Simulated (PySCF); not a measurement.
InEt2Br, C4H10BrIn.
Geometry (PBE0-D3(BJ)/def2-SVP, Å), atoms numbered from 1 in this order:
```xyz
16
C4H10BrIn angstrom
In     0.0518    0.0734   -0.0007
C      2.1114   -0.5378    0.2770
C      2.2507   -1.9956    0.6924
H      2.5818    0.1476    0.9996
H      2.6014   -0.3504   -0.6937
H      3.3100   -2.3013    0.7305
H      1.8214   -2.1835    1.6888
H      1.7316   -2.6714   -0.0041
C     -1.3167    1.7517   -0.0747
C     -2.6392    1.4220   -0.7522
H     -0.7983    2.5920   -0.5636
H     -1.4687    2.0513    0.9765
H     -3.3402    2.2720   -0.6947
H     -2.5076    1.1786   -1.8178
H     -3.1305    0.5518   -0.2916
Br    -1.2932   -2.0344   -0.4052
```

Method: PySCF 2.14.0, PBE0-D3(BJ)/def2-SVP geometry optimisation, gas phase, def2 core potentials past Kr.

Task: Which atoms are bound to In1, and at what distances?

Result: 3 atoms: C2 2.166 Å, C9 2.167 Å, Br16 2.533 Å. The nearest atom not counted as bound is H5, at 2.68 Å (others tie with it).

Task: List the angles at In1.

Result: 
```
      angle  degrees  distance of the outer atoms (Å)
  C2–In1–C9    145.4                             4.14
C9–In1–Br16    107.7                             3.80
C2–In1–Br16    106.9                             3.78
```

Task: What is the shape at In1?

Result: Planar: angles 145.4°, 107.7° and 106.9°, sum 360.0°, 0.00 Å off the plane of its three neighbours.

Task: What are the other bond lengths?

Result: C2–C3, C9–C10 1.522 Å; C2–H4 and 3 like bonds 1.103 Å; C3–H6 and 5 like bonds 1.102 Å.

Task: Give some angles away from the centre.

Result: In1–C2–C3 113.1°.

Task: What are the rotational constants (commonest isotopes, rigid rotor)?

Result: A = 1292, B = 1192, C = 633.5 MHz: an asymmetric top.

Point group: near C2, missed by 0.12 Å at most; the miss may be what the optimiser left on a soft mode. Charge 0, singlet. No PBE0-D3(BJ)/def2-SVP frequencies stand behind this structure, so it isn't proved a minimum.

One conformer stands for the species.

The PBE0-D3(BJ)/def2-SVP geometry optimisation behind this (16 atoms in its input) took 4 min (wall time) on one thread of Arm Neoverse V2, with a peak memory of 0.69 GiB. The host was shared with other jobs, which can slow a run.
